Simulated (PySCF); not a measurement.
P (SMILES [P-]), charge -1, triplet.

Input for PySCF:
```python
from pyscf import gto, scf, mp

mol = gto.Mole()
mol.atom = '''
    P     0.000000    0.000000    0.000000
'''
mol.basis = 'pc-2'
mol.charge = -1
mol.spin = 2
mol.verbose = 4
mol.build()

mf = scf.UHF(mol)
mf.kernel()

pt = mp.MP2(mf, frozen=5)
pt.kernel()
print('E(MP2) = %.10f' % pt.e_tot)
```

Problem. What does this run give for the SCF-reference <S^2>, number of basis functions?

Solution. 
The SCF-reference <S^2> comes out as 2.008 and the number of basis functions comes out as 34.

These values belong to the state on which the SCF converged, which isn't shown to be the lowest.
